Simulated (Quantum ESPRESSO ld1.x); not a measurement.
Task: The mean radii <r> (bohr) of the occupied orbitals of an atom or ion are listed with their occupations. Calculated with ld1.x of Quantum ESPRESSO 7.5: scalar-relativistic Kohn-Sham, revPBE, spin-unpolarised, spherical densities, point nucleus.

| orbital | occ. | <r> |
|---|---|---|
| 1s | 2 | 0.01503 |
| 2s | 2 | 0.06321 |
| 2p | 6 | 0.05799 |
| 3s | 2 | 0.1630 |
| 3p | 6 | 0.1659 |
| 3d | 10 | 0.1505 |
| 4s | 2 | 0.3557 |
| 4p | 6 | 0.3803 |
| 4d | 10 | 0.3961 |
| 4f | 14 | 0.3999 |
| 5s | 2 | 0.7343 |
| 5p | 6 | 0.8063 |
| 5d | 1 | 0.9044 |

Name the element and its charge.

Result: Z = 86, radon, charge +17: Rn17+ in [Xe] 4f14 5d1. The 1s radius gives Z: for a bare nucleus <r> = (2 gamma + 1)/(2Z) with gamma = sqrt(1 - (Z/c)^2), 0.01487 bohr for Z = 86, and screening makes it slightly larger (0.01503 here). The occupations add up to 69, and the charge is Z minus that.

The calculation behind this took 0.73 s of wall time on one thread (processor not recorded).
